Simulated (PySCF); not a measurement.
C2H8AlNO. Atoms are numbered in the order given.

```xyz
13

Al    -0.4286     0.6624     1.0906
H     -1.3223     0.7267     2.3860
O      0.0289    -0.8692     0.5097
C      0.6869    -1.4260    -0.5812
C     -0.0566    -1.1951    -1.8838
H      1.7164    -1.0236    -0.6706
H      0.7974    -2.5128    -0.4109
H     -0.1461    -0.1180    -2.1013
H      0.4631    -1.6707    -2.7302
H     -1.0733    -1.6135    -1.8245
N      0.0861     2.1437     0.2669
H     -0.1561     3.0793     0.5738
H      0.6772     2.1952    -0.5550
```

Geometry: PBE0-D3(BJ)/def2-SVP. The structure was generated by enumeration; whether it is a known compound was not checked. The values are those of a single conformer.

Calculation: r2SCAN/def2-TZVP run with PySCF.

Atomic charges (e):

```
atom    IAO  Mulliken  Löwdin  meta-Löwdin
----  -----  --------  ------  -----------
Al1    1.04      0.54    0.06         0.87
H2    -0.22     -0.10   -0.12        -0.16
O3    -0.67     -0.38    0.10        -0.63
C4    -0.02      0.03   -0.37         0.04
C5    -0.43     -0.32   -0.31        -0.35
H6     0.11      0.06    0.11         0.08
H7     0.13      0.08    0.12         0.10
H8     0.14      0.09    0.12         0.11
H9     0.14      0.10    0.12         0.12
H10    0.14      0.11    0.12         0.12
N11   -0.90     -0.68   -0.28        -0.76
H12    0.27      0.23    0.16         0.24
H13    0.27      0.23    0.16         0.23
```
